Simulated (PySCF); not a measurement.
C$_{2}$H$_{5}$O$_{2}$ (SMILES CC(=O)[OH2+]), charge +1, singlet, at an unrelaxed geometry: neutral acetic acid with a proton added on the hydroxyl oxygen (the carbonyl oxygen is the preferred site).

PySCF was given this input:
```python
from pyscf import gto, scf, dft, tdscf

mol = gto.Mole()
mol.atom = '''
    C    -0.079431    0.610480   -0.069171
    O     0.086953    1.816004   -0.069171
    O    -1.315880    0.040884   -0.069171
    H    -1.947077    0.789502   -0.069171
    C     0.994345   -0.436828   -0.069171
    H     1.968758    0.047785   -0.069171
    H     0.889230   -1.072433    0.812576
    H     0.889230   -1.072433   -0.950918
    H    -1.486130   -0.722963    0.553366
'''
mol.basis = '6-31g'
mol.charge = 1
mol.spin = 0
mol.verbose = 4
mol.build()

mf = dft.RKS(mol)
mf.xc = 'b3lyp'
mf.kernel()
td = mf.TDDFT()
td.nstates = 5
td.kernel()
td.analyze()
```

Q: What does this run give for the lowest excitation energy found, excitation energies found, HOMO energy, nuclear repulsion energy, total energy, HOMO-LUMO gap?

A: 
```yaml
lowest_excitation_energy_found: 5.35 eV
excitation_energies_found: 5.35, 7.01, 8.24, 8.36, 8.88 eV
HOMO energy: -14.60 eV
nuclear_repulsion_energy: 129.9723 Eh
total_energy: -229.253926 Ha
HOMO-LUMO gap: 7.25 eV
```
